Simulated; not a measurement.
Species: Zn2 (charge 0, singlet). 
Geometry from a B3LYP-D3(BJ)/def2-TZVP optimisation:
```xyz
2

Zn     0.0000     0.0000    -1.7099
Zn     0.0000     0.0000     1.7099
```

Basis-set convergence of Hartree-Fock and MP2 correlation energies (hartree) with the program. Valence correlation only, unless marked. No spin-orbit coupling. Frozen are the shells of the preceding noble gas and the d and f shells that filled before the atom's block. Non-relativistic.

| basis | functions | E(HF) | E(corr, MP2) |
|---|---|---|---|
| def2-SVPD | 68 | -3555.11917 | -0.58205 |
| def2-TZVPPD | 134 | -3555.60966 | -0.98270 |
| def2-QZVPPD | 200 | -3555.68980 | -1.05543 |

Extrapolating the two largest sets (X = 3 and 4) as X^-3: E(corr) = (64·(-1.05543) - 27·(-0.98270))/37 = -1.1085 Eh, an estimate of the basis-set limit. The largest set recovers 95.2 % of it, the smallest 52.5 %.
